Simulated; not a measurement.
`[CH3][GeH2][C]#CF` + H–F → `[CH3][GeH2][F]` + `C#CF` at 298.15 K and 1 bar (ligand exchange at a Ge–C bond).

Computed with an electronic-structure code on PBE0-D4/def2-TZVP structures; ΔE is electronic, products minus reactants. CCSD(T)/CBS is the MP2 limit (def2-TZVPP, def2-QZVPP) plus CCSD(T) − MP2 in def2-TZVPP, frozen cores. This one scheme is used for every species. For Ge outer-core shells are correlated without core-valence functions, which leaves a few kJ/mol of doubt a bond. Scalar relativity is left out up to krypton.

```tsv
species	CCSD(T)/CBS energy (Eh)	H − E (kJ/mol)	S (J/(mol·K))
`[CH3][GeH2][C]#CF`	-2292.97901	191.0	353.7
H–F	-100.39570	33.5	173.6
`[CH3][GeH2][F]`	-2217.00316	159.0	302.2
`C#CF`	-176.38388	65.1	229.0
```

H − E and S are ideal-gas, rigid-rotor, harmonic terms from PBE0-D4/def2-TZVP. 1 Eh = 2625.50 kJ/mol, R = 8.31446 J/(mol·K).

Question: By hand: ΔE, ΔH, ΔS and ΔG.

Answer: ΔE = (-2217.00316) + (-176.38388) − (-2292.97901) − (-100.39570) = -0.01233 Eh = -32.4 kJ/mol. Δ(H − E) = 159.0 + 65.1 − 191.0 − 33.5 = -0.4, so ΔH = -32.8 kJ/mol. ΔS = 302.2 + 229.0 − 353.7 − 173.6 = 3.9 J/(mol·K). ΔG = -32.8 − 298.15 × (3.9)/1000 = -34.0 kJ/mol.

Question: By hand: the equilibrium constant, and the temperature at which ΔG would vanish if ΔH and ΔS stayed fixed.

Answer: log₁₀ K = −ΔG/(RT ln 10) = 6.0. ΔH and −TΔS have one sign here, so there is no such temperature. One of them is within its doubt of zero, so this could turn.

The number of gas molecules stays the same, so ΔS is small and ΔH decides. A doubt of 5 kJ/mol in ΔE shifts log₁₀ K by 0.9 here. These are equilibria of isolated gas molecules and say nothing of rates. Largest T1 diagnostic: 0.013 (customary marks: 0.02 for closed shells, 0.045 for open ones).

Wall times of runs on species here (2 to 10 atoms): PBE0-D4/def2-TZVPP single point (4 runs), 0.15 to 6.5 s each; PBE0-D4/def2-TZVP relaxation (4 runs), 0.76 to 13 s each; MP2/def2-QZVPP single point (2 runs), 13 s each; PBE0-D4/def2-TZVP vibrational analysis (4 runs), 1.2 to 80 s each. They ran on 2 to 4 threads of AMD EPYC 7R13 or Intel Xeon 6975P-C (where recorded). Some hosts were shared with other jobs. The program was a development build.
